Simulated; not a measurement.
Isoelectronic series with 87 electrons, all held in the configuration [Hg] 5f5 6p2, which need not be the ground one along the series. All-electron calculation, scalar-relativistic Kohn-Sham, PBE, spin-unpolarised, spherical densities, finite nucleus; Fermi nuclear charge, rms radius of each element as measured or else 0.836 A^(1/3) + 0.57 fm. Program: a radial shooting solver on a logarithmic mesh with Libxc functionals. Total energies (hartree) and mean radii <r> (bohr):

ion    E (hartree)      5f      6p
Bk10+  -32022.0328  0.9833   1.400
Es12+  -33754.3499  0.9006   1.305
Md14+  -35549.7537  0.8344   1.223
Lr16+  -37410.3141  0.7796   1.153
Db18+  -39339.1496  0.7331   1.091
Bh20+  -41338.5420  0.6930   1.036
Mt22+  -43410.7569  0.6577  0.9866
Rg24+  -45559.8964  0.6265  0.9421

5f drops below 6p between Bk10+ and Es12+.

Run times: 8 timed runs behind this needed 0.21 to 0.3 s of wall time each (median 0.23 s), on one thread (processor not recorded).
